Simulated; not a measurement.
Bonds to the group Y in adamantane-like cage (HSn)3(YSn)O6. Gas-phase values, no solvent. Each species was relaxed from one start; no search for lower structures was made at this level. In the def2 sets, heavy atoms carry core potentials. Strings in code marks are SMILES.

Computed with CAM-B3LYP-D3(BJ)/def2-SVP // B3LYP-D3(BJ)/def2-SVP.

| species | dipole moment (D) | HOMO–LUMO gap (eV) | LUMO (eV) |
|---|---|---|---|
| Y = methyl | 1.39 | 8.74 | -0.71 |
| Y = isopropyl (adamantane-like cage (HSn)3(isopropylSn)O6) | 1.99 | 8.42 | -0.67 |
| Y = n-butyl (adamantane-like cage (HSn)3(n-butylSn)O6) | – | … | -0.67 |
| Y = vinyl (adamantane-like cage (HSn)3(vinylSn)O6) | 1.37 | 8.73 | -0.73 |
| Y = allyl (adamantane-like cage (HSn)3(allylSn)O6) | – | … | -0.78 |
| Y = benzyl (adamantane-like cage (HSn)3(benzylSn)O6) | – | 7.28 | -0.79 |
| Y = trifluoromethyl (adamantane-like cage (HSn)3(trifluoromethylSn)O6) | … | 8.61 | … |
| Y = 2,2,2-trifluoroethyl (adamantane-like cage (HSn)3(2,2,2-trifluoroethylSn)O6) | 1.81 | … | -0.96 |

Problem. What belongs in the gaps?

Solution. 
- Y = n-butyl (adamantane-like cage (HSn)3(n-butylSn)O6), HOMO–LUMO gap (eV): 8.59
- Y = allyl (adamantane-like cage (HSn)3(allylSn)O6), HOMO–LUMO gap (eV): 7.77
- Y = trifluoromethyl (adamantane-like cage (HSn)3(trifluoromethylSn)O6), dipole moment (D): 2.21
- Y = trifluoromethyl (adamantane-like cage (HSn)3(trifluoromethylSn)O6), LUMO (eV): -1.20
- Y = 2,2,2-trifluoroethyl (adamantane-like cage (HSn)3(2,2,2-trifluoroethylSn)O6), HOMO–LUMO gap (eV): 8.71
